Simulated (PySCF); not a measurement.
A PySCF script (with the pyscf-properties extension) for the NMR shieldings of `F[SiH](OC=C)F`, C₂H₄F₂OSi, on a GFN2-xTB geometry:

```python
import basis_set_exchange as bse
import numpy as np
from pyscf import gto, dft
from pyscf.prop import nmr

atoms = """
C     2.070381   -0.436835   -0.245114
C     0.927763    0.133695    0.085212
O    -0.248239   -0.240673   -0.486443
Si   -1.797687    0.127697   -0.401193
F    -2.479156   -0.495816    0.897921
F    -2.037952    1.686688   -0.161547
H     2.991068   -0.124663    0.209031
H     2.109390   -1.226221   -0.974263
H     0.857781    0.928311    0.816294
H    -2.384465   -0.347531   -1.615267
"""
names = dict.fromkeys(["C", "O", "Si", "F", "H"], "pcSseg-1")
basis = {el: gto.basis.parse(bse.get_basis(n, elements=[el], fmt="nwchem")) for el, n in names.items()}
mol = gto.M(atom=atoms, basis=basis, charge=0, verbose=0)
mf = dft.RKS(mol, xc="PBE0")
mf.grids.level = 2
mf.grids.alignment = dft.numint.BLKSIZE   # the property module wants whole blocks of grid points
mf.conv_tol = 1e-9
mf.kernel()

calc = nmr.RKS(mf)   # GIAO
C = mf.mo_coeff
Co = C[:, mf.mo_occ > 0]
resp = mf.gen_response(singlet=True, hermi=2)
def vind(x):   # induced exchange potential for any number of trial vectors
    d = np.einsum("pi,xij,qj->xpq", C, 2 * x.reshape(-1, C.shape[1], Co.shape[1]), Co, optimize=True)
    return np.einsum("xpq,pi,qj->xij", resp(d - d.transpose(0, 2, 1)), C, Co, optimize=True).ravel()
mo1, _ = nmr.rhf.solve_mo1(calc, with_cphf=vind)
sigma = calc.kernel(mo1)
for i, s in enumerate(sigma):   # ppm
    print("%2d %-2s %9.2f" % (i, mol.atom_pure_symbol(i), np.trace(s) / 3))
```

Problem. What are the results?

Solution. 
```
 0 C      82.01
 1 C      36.93
 2 O     200.57
 3 Si    423.20
 4 F     316.97
 5 F     324.37
 6 H      26.94
 7 H      26.58
 8 H      24.79
 9 H      27.55
```

These numbers come from an equivalent density-fitted implementation of the same equations, which agrees with the script to about 0.01 ppm for H and up to a few tenths of a ppm for heavy atoms, so last digits may differ.

Problem. Turn these shieldings into chemical shifts. δ = σ(ref) − σ, references computed at the same level: 13C (σref 186.93), 29Si (σref 349.16), 1H (σref 31.72) vs TMS; 17O (σref 336.08) vs H2O; 19F (σref 170.95) vs CFCl3.

Solution. Averaging equivalent atoms: C 1: 150.0; C 0: 104.9; O 2: 135.5; Si 3: -74.0; F 4/5: -149.7; H 8: 6.93; H 7: 5.14; H 6: 4.78; H 9: 4.16 ppm. Unscaled 19F shifts against computed CFCl3 carry errors that often reach 10 to 50 ppm. Experimental scales use liquid or dissolved standards, which lie at an offset from isolated H2O (liquid H2O: subtract about 36 ppm).

Size and cost of the density-fitted run: 129 basis functions, 7.8 s wall time on 1 thread of an Arm Neoverse V2, shared host; peak memory 0.62 GiB.
